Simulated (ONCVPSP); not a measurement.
## Building the ONCV potential for Cd (Z = 48) (PBEsol, fully relativistic).

ONCVPSP 4.0.1 was run on this input:

```
# ATOM AND REFERENCE CONFIGURATION
# atsym  z   nc   nv     iexc    psfile
  Cd 48.00    6    4  -116133      upf
#
#   n    l    f
    1    0    2.00
    2    0    2.00
    2    1    6.00
    3    0    2.00
    3    1    6.00
    3    2   10.00
    4    0    2.00
    4    1    6.00
    4    2   10.00
    5    0    2.00
#
# PSEUDOPOTENTIAL AND OPTIMIZATION
# lmax
    2
#
#   l,   rc,      ep,       ncon, nbas, qcut
    0    1.45    0.00    4    8   10.50
    1    1.60    0.00    4    8    9.10
    2    1.30    0.00    4    8    7.20
#
# LOCAL POTENTIAL
# lloc, lpopt,  rc(5),   dvloc0
    2    5    1.30    0.00
#
# VANDERBILT-KLEINMAN-BYLANDER PROJECTORs
# l, nproj, debl
    0    2    3.30
    1    2    2.50
    2    0    0.60
#
# MODEL CORE CHARGE
# icmod, fcfact, rcfact
    1    0.25    0.00
#
# LOG DERIVATIVE ANALYSIS
# epsh1, epsh2, depsh
   -5.00    5.00    0.04
#
# OUTPUT GRID
# rlmax, drl
    6.00    0.01
#
# TEST CONFIGURATIONS
# ncnf
    4
# nvcnf
#   n    l    f
    4
    4    0    2.00
    4    1    6.00
    4    2   10.00
    5    0    1.00
#
    4
    4    0    2.00
    4    1    6.00
    4    2   10.00
    5    0    0.00
#
    4
    4    0    2.00
    4    1    6.00
    4    2    9.00
    5    0    0.00
#
    4
    4    0    2.00
    4    1    5.00
    4    2   10.00
    5    0    2.00
#
```

Command:

```bash
oncvpspr.x < Cd.dat > Cd.out
```

Resulting log (shortened: citation, most of the input echo, consistency checks and plot data are left out):

```
ONCVPSP  (Optimized Norm-Conservinng Vanderbilt PSeudopotential)
relativistic version 4.0.1

#   n    l    f        energy (Ha)
    1    0    2.00    -9.7367631D+02
    2    0    2.00    -1.4452376D+02
    2    1    6.00    -1.2749603D+02    -1.3456298D+02
    3    0    2.00    -2.6928816D+01
    3    1    6.00    -2.1675185D+01    -2.2937276D+01
    3    2   10.00    -1.4349227D+01    -1.4605796D+01
    4    0    2.00    -3.8859226D+00
    4    1    6.00    -2.3904504D+00    -2.6054101D+00
    4    2   10.00    -4.2085253D-01    -4.4650328D-01
    5    0    2.00    -2.0948900D-01

Reference configufation results
  iterations    26
  all-electron total energy (Ha)   -5.59343078D+03

Begin loop to  construct optimized pseudo wave functions
and semi-local pseudopoentials for all angular momenta

Calculating optimized projector #   1

 for l=   0

    Fraction of norm inside rc  0.955308
    Optimizing pswf for qcut=  10.51 a_B^-1,  ecut=  55.19 Ha
    Residual kinetic energy error=  4.95D-08 Ha

    Energy error per electron        Cutoff
         Ha          eV             Ha
         0.01000     0.27211       26.46
         0.00100     0.02721       33.92
         0.00010     0.00272       40.14
         0.00001     0.00027       45.08

Calculating optimized projector #   2

 for l=   0

    Fraction of norm inside rc  0.053570
    Optimizing pswf for qcut=  10.51 a_B^-1,  ecut=  55.19 Ha
    Residual kinetic energy error=  2.93D-08 Ha

    Energy error per electron        Cutoff
         Ha          eV             Ha
         0.01000     0.27211       20.51
         0.00100     0.02721       30.30
         0.00010     0.00272       38.02
         0.00001     0.00027       44.08

   Wellstate for l =  1  n =  5 kap= -2
     eigenvalue =   0.1095
     asymptotic potential =   0.6095
     half-point radius =  4.3031

Calculating optimized projector #   1

 for l=   1

    Fraction of norm inside rc  0.947487
    Optimizing pswf for qcut=   9.10 a_B^-1,  ecut=  41.40 Ha
    Residual kinetic energy error=  2.69D-08 Ha

    Energy error per electron        Cutoff
         Ha          eV             Ha
         0.01000     0.27211       16.43
         0.00100     0.02721       20.91
         0.00010     0.00272       24.77
         0.00001     0.00027       27.66

Calculating optimized projector #   2

 for l=   1

    Fraction of norm inside rc  0.057274
    Optimizing pswf for qcut=   9.10 a_B^-1,  ecut=  41.40 Ha
    Residual kinetic energy error=  1.70D-07 Ha

    Energy error per electron        Cutoff
         Ha          eV             Ha
         0.01000     0.27211       12.37
         0.00100     0.02721       16.82
         0.00010     0.00272       20.48
         0.00001     0.00027       24.35

   Wellstate for l =  1  n =  5 kap=  1
     eigenvalue =  -0.1054

Calculating optimized projector #   1

 for l=   1

    Fraction of norm inside rc  0.957823
    Optimizing pswf for qcut=   9.10 a_B^-1,  ecut=  41.40 Ha
    Residual kinetic energy error=  1.22D-08 Ha

    Energy error per electron        Cutoff
         Ha          eV             Ha
         0.01000     0.27211       17.91
         0.00100     0.02721       22.74
         0.00010     0.00272       27.10
         0.00001     0.00027       30.75

Calculating optimized projector #   2

 for l=   1

    Fraction of norm inside rc  0.062569
    Optimizing pswf for qcut=   9.10 a_B^-1,  ecut=  41.40 Ha
    Residual kinetic energy error=  1.48D-07 Ha

    Energy error per electron        Cutoff
         Ha          eV             Ha
         0.01000     0.27211       13.29
         0.00100     0.02721       18.23
         0.00010     0.00272       22.16
         0.00001     0.00027       25.76

Calculating optimized projector #   1

 for l=   2

    Fraction of norm inside rc  0.585081
    Optimizing pswf for qcut=   7.20 a_B^-1,  ecut=  25.92 Ha
    Residual kinetic energy error=  7.24D-03 Ha

    Energy error per electron        Cutoff
         Ha          eV             Ha
         0.01000     0.27211       24.81
         0.00100     0.02721       76.04
         0.00010     0.00272      135.57
         0.00001     0.00027      161.92

Calculating optimized projector #   1

 for l=   2

    Fraction of norm inside rc  0.598727
    Optimizing pswf for qcut=   7.20 a_B^-1,  ecut=  25.92 Ha
    Residual kinetic energy error=  8.11D-03 Ha

    Energy error per electron        Cutoff
         Ha          eV             Ha
         0.01000     0.27211       25.22
         0.00100     0.02721       79.75
         0.00010     0.00272      136.88
         0.00001     0.00027      172.18

Construct Vanderbilt / Kleinmman-Bylander projectors

B matrix Hermiticity error, ll=  0  kap= -1
   1   2    4.9657D-04

  Orthonormal projector coefficients  4.4806E+01  3.9910E+00

B matrix Hermiticity error, ll=  1  kap= -2
   1   2    2.9631D-04

  Orthonormal projector coefficients  1.1866E+01  2.6235E+00

B matrix Hermiticity error, ll=  1  kap=  1
   1   2    3.3097D-04

  Orthonormal projector coefficients  1.3253E+01  2.3639E+00

 Orthonormal scalar projector coefficients, l =  1
  1.2314E+01  2.5441E+00  4.8818E-03  2.3461E-03

 Orthonormal spin-orbit projector coefficients, l =  1
 -1.1573E+00  4.2007E-01 -6.2169E-02  4.7484E-02

 Orthonormal scalar projector coefficients, l =  2

 Orthonormal spin-orbit projector coefficients, l =  2

Model core correction analysis
  based on d2Exc/dn_idn_j

d2excae - all-electron derivatives

   -2.560324D-02   -2.296473D-02   -1.505877D-02   -1.162093D-03
   -2.298031D-02   -2.136676D-02   -1.492228D-02   -1.056749D-03
   -1.516505D-02   -1.505287D-02   -1.226222D-02   -8.911796D-04
   -1.291962D-03   -1.262340D-03   -1.205505D-03   -2.224771D-04

d2excps - pseudofunction derivatives with no core correction

   -3.980077D-02   -3.509416D-02   -2.158318D-02   -1.960836D-03
   -3.512120D-02   -3.212574D-02   -2.140427D-02   -1.725147D-03
   -2.176525D-02   -2.162786D-02   -1.782283D-02   -1.168894D-03
   -2.183075D-03   -2.076943D-03   -1.706892D-03   -3.253207D-04

rms 2nd derivative error    7.145930E-03

Polynomial model core charge

d2excps - pseudofunction derivatives with core correction

   -3.130684D-02   -2.887940D-02   -1.986622D-02   -1.319965D-03
   -2.890607D-02   -2.731951D-02   -2.001313D-02   -1.252982D-03
   -2.004814D-02   -2.023663D-02   -1.740753D-02   -1.032931D-03
   -1.542158D-03   -1.604723D-03   -1.570884D-03   -2.779434D-04

rms 2nd derivative error    4.067269E-03

Pseudoatom total energy -168.163592

Diagnostic tests using Vanderbilt-Kleinman-Bylander pseudopotentials
  relativistic with J = L +/- 1/2 projectors

   l  kap   rcore       rmatch      e in        delta e    norm test   slope test

   0  -1   1.4512111   1.4952730  -3.8859226   0.0000101   1.0001651   1.0001496
   0  -1   1.4512111   1.4952730  -0.2094890   0.0000063   1.0000552   1.0000427

   1  -2   1.6065575   1.6553360  -2.3904504   0.0000049   1.0001512   1.0001528
   1   1   1.6065575   1.6553360  -2.6054101   0.0000083   1.0001489   1.0001400
   1  -2   1.6065575   1.6553360   0.1095496   0.0000257   1.0003337   1.0003337
   1   1   1.6065575   1.6553360   0.0912665   0.0000314   1.0003266   1.0003266

   2  -3   1.3030676   1.3426315  -0.4208525  -0.0101397   1.0010626   0.9836993
   2   2   1.3030676   1.3426315  -0.4465033   0.0155111   0.9982360   1.0243859

Diagnostic tests using Vanderbilt-Kleinman-Bylander pseudopotentials
  relativistic with scalar and spin-orbit non-local projectors

   l  kap   rcore       rmatch      e in        delta e    norm test   slope test

   0  -1   1.4512111   1.4952730  -3.8859226   0.0000101   1.0001651   1.0001496
   0  -1   1.4512111   1.4952730  -0.2094890   0.0000063   1.0000552   1.0000427

   1  -2   1.6065575   1.6553360  -2.3904504  -0.0016444   1.0005292   1.0000715
   1   1   1.6065575   1.6553360  -2.6054101  -0.0016535   1.0005038   1.0000794
   1  -2   1.6065575   1.6553360   0.1095496  -0.0007491   1.0000897   1.0000897
   1   1   1.6065575   1.6553360   0.0912665  -0.0005492   1.0001344   1.0001344

   2  -3   1.3030676   1.3426315  -0.4208525  -0.0101397   1.0010626   0.9836993
   2   2   1.3030676   1.3426315  -0.4465033   0.0155111   0.9982360   1.0243859

Ghost test for J = L + 1/2

 Testing for bound ghosts
   n   l    E NL Schr. Eq   E Basis Diag.   E Cutoff

   1   0       -3.885912       -3.885841    125.65
   2   0       -0.209483       -0.125555    125.65

   2   1       -2.390445       -2.390402    118.11

 Testing for highly-localized positive-energy ghosts
       l    <radius>/rc     E Basis Diag.   E Cutoff

       0        0.640529       46.613931    125.65  WARNING - GHOST(+)

Ghost test for J = L - 1/2

 Testing for bound ghosts
   n   l    E NL Schr. Eq   E Basis Diag.   E Cutoff

   1   0       -3.885912       -3.885841    125.65
   2   0       -0.209483       -0.125555    125.65

   2   1       -2.605402       -2.605353    118.11

 Testing for highly-localized positive-energy ghosts
       l    <radius>/rc     E Basis Diag.   E Cutoff

       0        0.640529       46.613931    125.65  WARNING - GHOST(+)

Test configuration 0

   n   l kap    f        eae           eps        diff
   1   0  -1  2.0000 -973.67630832
   2   0  -1  2.0000 -144.52376383
   2   1  -2  4.0000 -127.49603340
   2   1   1  2.0000 -134.56297705
   3   0  -1  2.0000  -26.92881557
   3   1  -2  4.0000  -21.67518478
   3   1   1  2.0000  -22.93727574
   3   2  -3  6.0000  -14.34922724
   3   2   2  4.0000  -14.60579614
   4   0  -1  2.0000   -3.88592257   -3.88591248    1.01E-05
   4   1  -2  4.0000   -2.39045035   -2.39044548    4.88E-06
   4   1   1  2.0000   -2.60541013   -2.60540188    8.25E-06
   4   2  -3  6.0000   -0.42085253   -0.43099222   -1.01E-02
   4   2   2  4.0000   -0.44650328   -0.43099222    1.55E-02
   5   0  -1  2.0000   -0.20948900   -0.20948267    6.32E-06

    Total energies and differences
      AE_ref= -5.59343078E+03  AE_tst= -5.59343078E+03  dif=  0.00E+00
      PS_ref= -1.68163592E+02  PS_tst= -1.68163592E+02  dif=  1.71E-13
      PSP excitation error= -1.71E-13

Test configuration 1

   n   l kap    f        eae           eps        diff
   1   0  -1  2.0000 -974.00192152
   2   0  -1  2.0000 -144.84568089
   2   1  -2  4.0000 -127.81812834
   2   1   1  2.0000 -134.88516538
   3   0  -1  2.0000  -27.25168049
   3   1  -2  4.0000  -21.99804759
   3   1   1  2.0000  -23.26011712
   3   2  -3  6.0000  -14.67179388
   3   2   2  4.0000  -14.92834950
   4   0  -1  2.0000   -4.21108984   -4.21159682   -5.07E-04
   4   1  -2  4.0000   -2.71629702   -2.71655134   -2.54E-04
   4   1   1  2.0000   -2.93103502   -2.93137107   -3.36E-04
   4   2  -3  6.0000   -0.74375327   -0.75406302   -1.03E-02
   4   2   2  4.0000   -0.76972016   -0.75406302    1.57E-02
   5   0  -1  1.0000   -0.48057284   -0.48059356   -2.07E-05

    Total energies and differences
      AE_ref= -5.59343078E+03  AE_tst= -5.59308862E+03  dif=  3.42E-01
      PS_ref= -1.68163592E+02  PS_tst= -1.67821432E+02  dif=  3.42E-01
      PSP excitation error= -4.14E-06

Test configuration 2

   n   l kap    f        eae           eps        diff
   1   0  -1  2.0000 -974.37368481
   2   0  -1  2.0000 -145.21179621
   2   1  -2  4.0000 -128.18451918
   2   1   1  2.0000 -135.25170110
   3   0  -1  2.0000  -27.61886984
   3   1  -2  4.0000  -22.36522791
   3   1   1  2.0000  -23.62728308
   3   2  -3  6.0000  -15.03857294
   3   2   2  4.0000  -15.29511434
   4   0  -1  2.0000   -4.58043720   -4.58178845   -1.35E-03
   4   1  -2  4.0000   -3.08610863   -3.08682008   -7.11E-04
   4   1   1  2.0000   -3.30069749   -3.30161852   -9.21E-04
   4   2  -3  6.0000   -1.10789717   -1.11847979   -1.06E-02
   4   2   2  4.0000   -1.13432744   -1.11847979    1.58E-02
   5   0  -1  0.0000   -0.77992508   -0.77992508    0.00E+00

    Total energies and differences
      AE_ref= -5.59343078E+03  AE_tst= -5.59246029E+03  dif=  9.70E-01
      PS_ref= -1.68163592E+02  PS_tst= -1.67193049E+02  dif=  9.71E-01
      PSP excitation error= -5.80E-05

Test configuration 3

   n   l kap    f        eae           eps        diff
   1   0  -1  2.0000 -975.00742966
   2   0  -1  2.0000 -145.85142791
   2   1  -2  4.0000 -128.82387444
   2   1   1  2.0000 -135.89092757
   3   0  -1  2.0000  -28.25244228
   3   1  -2  4.0000  -22.99872693
   3   1   1  2.0000  -24.26104753
   3   2  -3  6.0000  -15.67318401
   3   2   2  4.0000  -15.92982273
   4   0  -1  2.0000   -5.19022377   -5.19184325   -1.62E-03
   4   1  -2  4.0000   -3.68599462   -3.68741182   -1.42E-03
   4   1   1  2.0000   -3.90388070   -3.90536779   -1.49E-03
   4   2  -3  5.4000   -1.67158271   -1.68317352   -1.16E-02
   4   2   2  3.6000   -1.70009184   -1.68317353    1.69E-02
   5   0  -1  0.0000   -1.18089036   -1.18089036    0.00E+00

    Total energies and differences
      AE_ref= -5.59343078E+03  AE_tst= -5.59106395E+03  dif=  2.37E+00
      PS_ref= -1.68163592E+02  PS_tst= -1.65796577E+02  dif=  2.37E+00
      PSP excitation error= -1.87E-04

Test configuration 4

   n   l kap    f        eae           eps        diff
   1   0  -1  2.0000 -974.34802867
   2   0  -1  2.0000 -145.15061040
   2   1  -2  4.0000 -128.12693524
   2   1   1  2.0000 -135.19539371
   3   0  -1  2.0000  -27.54555343
   3   1  -2  4.0000  -22.29194438
   3   1   1  2.0000  -23.55461902
   3   2  -3  6.0000  -14.96472979
   3   2   2  4.0000  -15.22144606
   4   0  -1  2.0000   -4.44716703   -4.45650578   -9.34E-03
   4   1  -2  3.3333   -2.93787039   -2.94510119   -7.23E-03
   4   1   1  1.6667   -3.15756832   -3.16552425   -7.96E-03
   4   2  -3  6.0000   -0.92412826   -0.93583059   -1.17E-02
   4   2   2  4.0000   -0.95238605   -0.93583059    1.66E-02
   5   0  -1  2.0000   -0.54233369   -0.54271661   -3.83E-04

    Total energies and differences
      AE_ref= -5.59343078E+03  AE_tst= -5.59070122E+03  dif=  2.73E+00
      PS_ref= -1.68163592E+02  PS_tst= -1.65430447E+02  dif=  2.73E+00
      PSP excitation error= -3.58E-03
```

The run took about 6.6 s on one core of a shared server CPU.
